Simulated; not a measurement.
Computed with an electronic-structure code on PBE0-D4/def2-TZVP structures; ΔE is electronic, products minus reactants. CCSD(T)/CBS adds triple-zeta CCSD(T) − MP2 to the extrapolated MP2 energy (def2 sets, frozen cores). For Ge outer-core shells are correlated without core-valence functions, which leaves a few kJ/mol of doubt a bond. Scalar relativity is left out up to krypton. One conformer a species, not always the lowest.

Reaction (redistribution): `N[SiH2][CH2][GeH3]` + `COBF` → `N[SiH2]OBF` + `C[CH2][GeH3]`

| species | CCSD(T)/CBS(def2) energy (Eh) |
| --- | --- |
| `N[SiH2][CH2][GeH3]` | -2463.39234 |
| `COBF` | -240.31409 |
| `N[SiH2]OBF` | -546.73786 |
| `C[CH2][GeH3]` | -2157.02491 |

Task: Work out ΔE.

Result: ΔE = (-546.73786) + (-2157.02491) − (-2463.39234) − (-240.31409) = -0.05634 Eh = -147.9 kJ/mol.

Largest T1 diagnostic among the species: 0.013.

In def2-TZVPP, CCSD(T) changes the Hartree–Fock value by +12.0 kJ/mol (the triples alone add +2.5 kJ/mol) and MP2 changes it by +6.9 kJ/mol. The D4 term adds +3.5 kJ/mol with B3LYP and +2.1 kJ/mol with PBE0; it sums over pairs of atoms, weighted by their polarisabilities, and B3LYP, whose exchange is more repulsive, gets the larger term. From PBE to PBE0 (25 % exact exchange), in def2-TZVPP and without D4, ΔE moves by −4.8 kJ/mol.

B3LYP here is the variant with VWN-RPA as its local correlation; programs differ in this.

Wall times of runs on species here (8 to 13 atoms): PBE0-D4/def2-TZVPP single point (4 runs), 1.9 to 3.6 s each; CCSD(T)/def2-TZVPP single point (4 runs), 44 s to 3.9 min each. They ran on 2 to 4 threads of Arm Neoverse N1 or Arm Neoverse V2 (where recorded). Some hosts were shared, so the times are rough. The program was a development build.
